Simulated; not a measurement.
Born–Oppenheimer molecular dynamics of C$_{2}$H$_{8}$Sn (11 atoms, charge 0, multiplicity 1). It starts at the highest image of a converged band. Of that band: Neighbouring images differ by up to 2.3 eV, so the band resolves the path poorly. A vibrational analysis at the climbing image gives one clearly imaginary mode, 1273i cm⁻¹: a first-order saddle point.

Level of theory: RKS BHLYP-D4/def2-SVP.

* ensemble: NVE (velocity Verlet)
* time step: 0.5 fs
* steps asked: 200
* starting velocities drawn for: 100 K
* seed: 7830

First frame:

```xyz
11
Properties=species:S:1:pos:R:3
Sn 0.276 0.227 -0.581
C 1.116 -0.181 1.727
H 0.161 -0.503 2.144
H 1.855 -0.977 1.805
H 1.462 0.738 2.197
H 1.820 0.173 0.142
H -0.699 1.503 0.017
C -0.835 -1.633 -0.547
H -1.534 -1.629 0.291
H -1.385 -1.761 -1.479
H -0.133 -2.461 -0.433
```

(1) How far do the bonds stretch over the last three quarters of this one trajectory? (Pairs bonded in most of those frames.)

Answers

(1) 
| bond | mean (Å) | spread (Å) | shortest | longest |
| --- | --- | --- | --- | --- |
| Sn1–C2 | 2.290 | 0.224 | 1.92 | 2.58 |
| Sn1–H6 | 1.774 | 0.075 | 1.66 | 1.94 |
| Sn1–H7 | 1.742 | 0.038 | 1.66 | 1.81 |
| Sn1–C8 | 2.164 | 0.038 | 2.10 | 2.23 |
| C2–H3 | 1.098 | 0.019 | 1.07 | 1.13 |
| C2–H4 | 1.093 | 0.009 | 1.08 | 1.11 |
| C2–H5 | 1.093 | 0.010 | 1.07 | 1.11 |
| C8–H9 | 1.098 | 0.011 | 1.08 | 1.12 |
| C8–H10 | 1.097 | 0.010 | 1.08 | 1.13 |
| C8–H11 | 1.095 | 0.012 | 1.07 | 1.12 |

Mean temperature of the second half: 1172 K. The conserved energy stayed within 0.094 meV per atom of its start (net change 0.0026 meV per atom), so the integration is sound. The kinetic energy rose, since the run started high on the potential surface and went downhill. A run of 0.1 ps of so small a system gives no equilibrium averages. The orbitals stay closed-shell, which can raise the energy where a bond breaks towards radicals; this wasn't checked here.

The run took 14 min on 2 threads of Arm Neoverse N1, on a shared host, peak memory 0.2 GiB.
